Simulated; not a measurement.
Consider the formal hydrolysis of a Ge–C bond: `[CH3][Ge]([OH])([F])[F]` + H₂O → `[OH][Ge]([OH])([F])[F]` + CH₄.

Computed with an electronic-structure code on PBE0-D4/def2-TZVP structures; ΔE is electronic, products minus reactants. CCSD(T)/CBS adds triple-zeta CCSD(T) − MP2 to the extrapolated MP2 energy (def2 sets, frozen cores). This one scheme is used for every species. Functionals use def2-TZVPP. B3LYP here is the variant with VWN-RPA as its local correlation; programs differ in this. HSE06 is defined as in plane-wave codes. For Ge outer-core shells are correlated without core-valence functions, which leaves a few kJ/mol of doubt a bond. Scalar relativity is left out up to krypton. Each species was taken in one conformer, which may not be the lowest.

| level | ΔE (kcal/mol) | difference from CCSD(T)/CBS |
| --- | --- | --- |
| PBE-D4 | -6.4 | -0.2 |
| B97M-V | -9.6 | -3.4 |
| CAM-B3LYP-D4 | -8.2 | -2.0 |
| ωB97X-V | -8.0 | -1.8 |
| B2PLYP | -8.7 | -2.5 |
| PBE-QIDH | -7.8 | -1.6 |
| PBE | -6.8 | -0.6 |
| PBE0 | -6.9 | -0.7 |
| B3LYP | -8.3 | -2.1 |
| r2SCANh | -8.5 | -2.3 |
| HSE06 | -7.0 | -0.8 |
| CAM-B3LYP | -8.6 | -2.4 |
| RPA@PBE/def2-TZVPP | -8.1 | -1.9 |
| MP2/def2-QZVPP | -7.0 | -0.8 |
| MP2/CBS(def2) | -6.2 | 0.0 |
| CCSD/CBS(def2) | -6.3 | -0.1 |
| CCSD(T)/CBS | -6.2 | 0 |

Largest T1 diagnostic among the species: 0.012.

In def2-TZVPP, CCSD(T) changes the Hartree–Fock value by +3.1 kcal/mol (the triples alone add +0.1 kcal/mol) and MP2 changes it by +3.2 kcal/mol. At CCSD(T), def2-SVP lies −4.8 kcal/mol from the extrapolated value and def2-TZVPP −1.9 kcal/mol. Leaving LDA and LC-ωPBE aside and taking each functional with its dispersion term where it has one, the values spread over 3.2 kcal/mol, from B97M-V to PBE-D4.

CCSD(T)/CBS has its own doubt, a few kJ/mol and more with outer-core shells, so smaller differences from it don't rank the levels.

Wall-clock times of runs on species here (3 to 9 atoms): PBE-D4/def2-TZVPP single point (4 runs), 0.25 to 1.9 s each on 2 to 4 threads; CAM-B3LYP-D4/def2-TZVPP single point (4 runs), 0.25 to 2.9 s each on 2 to 4 threads; CCSD(T)/def2-SVP single point (4 runs), 0.15 to 7 s each on 2 to 4 threads; CCSD(T)/def2-QZVPP single point (2 runs), 1.4 to 4.8 s each on 2 threads; MP2/def2-QZVPP single point (2 runs), 10 to 16 s each on 4 threads; CCSD(T)/def2-TZVPP single point (4 runs), 0.3 s to 2.4 min each on 2 to 4 threads. The processor wasn't recorded. The program was a development build.
